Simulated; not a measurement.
U+, 91 electrons, occupied as [Rn] 5f3 7s2. Method: Dirac Kohn-Sham, PBE, spin-unpolarised, spherical densities, finite nucleus; open shells fill j = l - 1/2 first; Fermi nuclear charge, rms radius 5.8571 fm; computed with a radial shooting solver on a logarithmic mesh with Libxc functionals.

Unscreened Slater integrals over Kohn-Sham orbitals (cm^-1). Large and small components are both included. Empty in this configuration: 5f7/2.

F0(7s1/2,7s1/2): 53358
F0(7s1/2,5f5/2): 66520
G3(7s1/2,5f5/2): 5093.3
F0(7s1/2,6p3/2): 64558
G1(7s1/2,6p3/2): 7771.0
F0(7s1/2,6p1/2): 65650
G1(7s1/2,6p1/2): 4709.0
F0(7s1/2,5f7/2): 66298
G3(7s1/2,5f7/2): 5438.4
F0(5f5/2,5f5/2): 139120
F2(5f5/2,5f5/2): 67784
F4(5f5/2,5f5/2): 43695
F0(5f5/2,6p3/2): 116100
F2(5f5/2,6p3/2): 52709
G2(5f5/2,6p3/2): 37158
G4(5f5/2,6p3/2): 27001
F0(5f5/2,6p1/2): 126680
G2(5f5/2,6p1/2): 47403
F0(5f5/2,5f7/2): 137090
F2(5f5/2,5f7/2): 66662
F4(5f5/2,5f7/2): 42928
G2(5f5/2,5f7/2): 66594
G4(5f5/2,5f7/2): 42894
G6(5f5/2,5f7/2): 31267
F0(6p3/2,6p3/2): 105210
F2(6p3/2,6p3/2): 57509
F0(6p3/2,6p1/2): 111630
G2(6p3/2,6p1/2): 57647
F0(6p3/2,5f7/2): 115010
F2(6p3/2,5f7/2): 52819
G2(6p3/2,5f7/2): 38126
G4(6p3/2,5f7/2): 27558
F0(6p1/2,6p1/2): 119960
F0(6p1/2,5f7/2): 125260
G4(6p1/2,5f7/2): 34122
F0(5f7/2,5f7/2): 135150
F2(5f7/2,5f7/2): 65628
F4(5f7/2,5f7/2): 42230
F6(5f7/2,5f7/2): 30770

The calculation behind this needed 0.19 s on one thread (processor not recorded).
